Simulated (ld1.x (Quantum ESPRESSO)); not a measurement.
**PW91 ultrasoft dataset for Ga (Z = 31), scalar-relativistic all-electron reference.**

Input for ld1.x (Quantum ESPRESSO) 7.5:

```
&input
   title='Ga', zed=31., rel=1, dft='PW91', iswitch=3,
   config='[Ar] 3d10 4s2 4p0 4d-2',
   nld=3, rlderiv=2.30, eminld=-3.0, emaxld=5.0, deld=0.02
 /
 &inputp
   pseudotype=3, tm=.true., lloc=-1, rcloc=1.25,
   nlcc=.false.,
   file_pseudopw='Ga.UPF', file_wfcaegen='ae.wfc', file_wfcncgen='nc.wfc', file_beta='beta', file_chi='chi', file_wfcusgen='us.wfc'
 /
6
4S  1  0   2.00   0.00  1.65  2.10  0.0
4S  1  0   0.00  -0.25  1.65  2.10  0.0
4P  2  1   0.00   0.00  1.20  1.65  0.0
4P  2  1   0.00   0.70  1.20  1.65  0.0
4D  3  2  -2.00  -0.05  1.75  1.95  0.0
4D  3  2  -2.00   1.55  1.75  1.95  0.0
 &test
   configts(1)='4s2 4p0'
 /
```

Command:

```bash
ld1.x < Ga.in > Ga.out
```

The program printed (shortened: banner, matrices, multipoles, cross overlaps and the repeated all-electron block are left out):

```
[... start of the log left out ...]
     Message from routine run_pseudo:
     Warning: convergence not achieved
     Computing logarithmic derivative in   2.30431
     Computing the partial wave expansion
     R is outside the sphere for l=    0 j= 0.00
     R is outside the sphere for l=    0 j= 0.00
     R is outside the sphere for l=    1 j= 0.00
     R is outside the sphere for l=    1 j= 0.00
     R is outside the sphere for l=    2 j= 0.00
     R is outside the sphere for l=    2 j= 0.00

     ---------------------- Testing the pseudopotential ----------------------

     Ga
     scalar relativistic calculation

     atomic number is 31.00   valence charge is  3.00
     dft =PW91   lsd =0 sic =0 latt =0  beta=0.20 tr2=1.0E-14
     mesh =1205 r(mesh) = 101.09016 xmin = -7.00 dx = 0.01250

     n l     nl             e AE (Ry)        e PS (Ry)    De AE-PS (Ry)
     1 0     4S   1( 2.00)       -1.20729       -1.20729        0.00000
     2 1     4P   1( 0.00)       -0.67221       -0.67221       -0.00000

     eps = 1.6E-06  iter =201

     Etot =   -3888.359076 Ry,   -1944.179538 Ha,  -52903.820338 eV
     Etotps =    -3.782609 Ry,      -1.891305 Ha,     -51.465018 eV

     Ekin =       1.097724 Ry,       0.548862 Ha,      14.935295 eV
     Encl =      -6.943057 Ry,      -3.471529 Ha,     -94.465106 eV
     Ehrt =       1.627764 Ry,       0.813882 Ha,      22.146851 eV
     Ecxc =      -0.905904 Ry,      -0.452952 Ha,     -12.325445 eV
     Epseu=       1.340864 Ry,       0.670432 Ha,      18.243387 eV

     ---------------------- End of pseudopotential test ----------------------
```

The run took about 1.1 s on one core of a shared server CPU.
